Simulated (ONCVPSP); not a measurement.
## Hardness and transferability of assorted potentials

Generated with ld1.x 7.5 (TM, RRKJ, ultrasoft, PAW), atompaw 4.2 or ONCVPSP 4.0.1. The cutoff is in Ry: for ld1.x and atompaw files where the sum of valence levels is converged to 10 mRy in a Bessel basis, for ONCV files where the hardest occupied wave has 1 mHa per electron of residual kinetic energy. The error is the largest all-electron minus pseudo excitation energy over each file’s own test configurations (ionisations up to +4, promotions, holes and added fractions of an electron), all of which were solved. The labels leave out finer settings (local radius, basis sizes, second energies), which also bear on the numbers. Spin-polarised tests are not counted. The rows are a selection from randomly drawn settings: files with unsolved tests, undetermined cutoffs or missed reference levels are left out.

A true bound ghost makes a file unfit for plane-wave use even where its test errors are small: the radial tests pick states by their node count and pass the ghost by.

| element | potential | cutoff (Ry) | largest error (meV) | bound ghosts |
| --- | --- | --- | --- | --- |
| O | ONCV, PBE, scalar-relativistic, rc 0.75/1.65 (sp), local s, core correction yes, reference 2s2 2p2, qcut 8.4/9.8, projectors 0/1 | 136 | +252 | none |
| Fe | ONCV, LDA (Perdew-Wang 92), scalar-relativistic, rc 1.35/0.75/1.60 (spd), local smoothed, core correction yes, reference 3s2 3p6 3d6 4s2, qcut 8.8/9.2/9.4, projectors 2/2/2 | 147 | +53 | none |
| Ag | ONCV, PBEsol, scalar-relativistic, rc 1.45/1.15/1.50 (spd), local smoothed, core correction yes, reference 4s2 4p6 4d10 5s0.5, qcut 9.4/7.4/6.9, projectors 3/2/2 | 159 | -199 | none |
| In | ONCV, PBEsol, scalar-relativistic, rc 1.65/1.45/1.50 (spd), local smoothed, core correction yes, reference 4s2 4p6 4d10 5s2, qcut 9.7/11.2/8.4, projectors 2/3/1 | 65 | -17 | none |
| I | ONCV, PBE, scalar-relativistic, rc 1.45/1.60 (sp), local smoothed, core correction no, reference 5s2 5p3, qcut 4/5.5, projectors 3/2 | 45 | -16 | s, p |
| Lu | ONCV, LDA (Perdew-Zunger), scalar-relativistic, rc 1.50/1.30/3.05/1.05 (spdf), local f, core correction no, reference 4f14 5s2 5p6 5d1 6s1.5, qcut 6.1/6.5/6.3/15.8, projectors 2/2/2/0 | 236 | -147 | s, p, d |
| Po | ONCV, PBEsol, scalar-relativistic, rc 1.75/2.10/2.25 (spd), local s, core correction yes, reference 6s2 6p4, qcut 3.3/3.5/4.8, projectors 0/2/1 | 29 | -906 | none |
| No | ONCV, LDA (Perdew-Wang 92), scalar-relativistic, rc 2.15/2.15/2.20/1.42 (spdf), local smoothed, core correction no, reference 5f14 6s2 6p6 7s2, qcut 4.2/5.2/4.3/13.1, projectors 2/2/2/2 | 129 | -209 | s, p, f |

Problem. Fill in the row for Te: ONCV, PBE, scalar-relativistic, rc 1.35/1.12/0.90 (spd), local smoothed, core correction yes, reference 4s2 4p6 4d10 5s1.75 5p4.25, qcut 8.1/12.5/9, projectors 2/2/2.

Solution. cutoff 257 Ry, largest error -525 meV, bound ghosts: none.

Run times: 9 timed runs behind this needed 1.4 to 11 s of wall time each (median 4.7 s), on one thread (processor not recorded).
